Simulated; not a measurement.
Species: neutral californium. Configuration: [Rn] 5f10 7s2 (the NIST ground configuration).

Method: scalar-relativistic Kohn-Sham, r2SCAN, spin-polarised, spherical densities, finite nucleus; open shells are filled with parallel spins first (spin-orbit coupling, left out, can overturn this in heavy ions); meta-GGA in the generalised Kohn-Sham scheme; Fermi nuclear charge, rms radius 5.84 fm (estimated from 0.836 A^(1/3) + 0.57 fm); computed with a radial shooting solver on a logarithmic mesh with Libxc functionals.

Energy parts (Ry):
total: -65833.9014
kinetic: 79586.3143
electron-nucleus: -168650.5038
Hartree: 24290.6466
exchange-correlation: -1060.3586

Orbitals (lengths in bohr, moments of r in powers of bohr; <r^-3> diverges for s and p1/2; r(max) is where P^2 peaks):
orbital,occ.,eigenvalue (Ry),r(max),<r^-3>
1s up,1,-9968.786,0.007210,-
1s down,1,-9968.786,0.007210,-
2s up,1,-1913.399,0.04368,-
2s down,1,-1913.399,0.04368,-
2p up,3,-1551.987,0.03806,62490
2p down,3,-1551.987,0.03806,62490
3s up,1,-493.9317,0.1241,-
3s down,1,-493.8771,0.1241,-
3p up,3,-394.7724,0.1285,15570
3p down,3,-394.7145,0.1285,15570
3d up,5,-316.6722,0.1055,1622
3d down,5,-316.6279,0.1055,1622
4s up,1,-130.9927,0.2757,-
4s down,1,-130.9680,0.2757,-
4p up,3,-98.58661,0.2975,4238
4p down,3,-98.57184,0.2975,4235
4d up,5,-68.69427,0.3001,407.8
4d down,5,-68.67510,0.3002,407.6
4f up,7,-38.13881,0.2581,93.27
4f down,7,-38.09482,0.2582,93.23
5s up,1,-29.94165,0.5653,-
5s down,1,-29.79357,0.5644,-
5p up,3,-19.71144,0.6307,1054
5p down,3,-19.50545,0.6294,1064
5d up,5,-9.59080,0.7043,85.23
5d down,5,-9.34472,0.7025,86.00
5f up,7,-0.40005,0.8687,9.809
5f down,3,-0.17860,0.8706,9.395
6s up,1,-4.30860,1.189,-
6s down,1,-4.11849,1.195,-
6p up,3,-1.89633,1.440,161.1
6p down,3,-1.77566,1.453,152.7
7s up,1,-0.30459,3.330,-
7s down,1,-0.29046,3.425,-

The highest occupied level is 5f down at -2.430 eV. The spin density at the nucleus is 7.1 e/bohr^3 (1s 0.1, 2s -1.4, 3s -26.7, 4s 34.6, 5s -101.7, 6s 86.1, 7s 16.2). For comparison, the ionisation energy in NIST's Atomic Spectra Database is 6.282 eV (measured). In exact Kohn-Sham theory the highest level is minus the ionisation energy, but local and semilocal functionals leave it too shallow, through self-interaction and a potential that decays too fast; potentials with the right tail come closer.

Time and hardware: the run behind this took 0.54 s of wall time on one thread (processor not recorded).
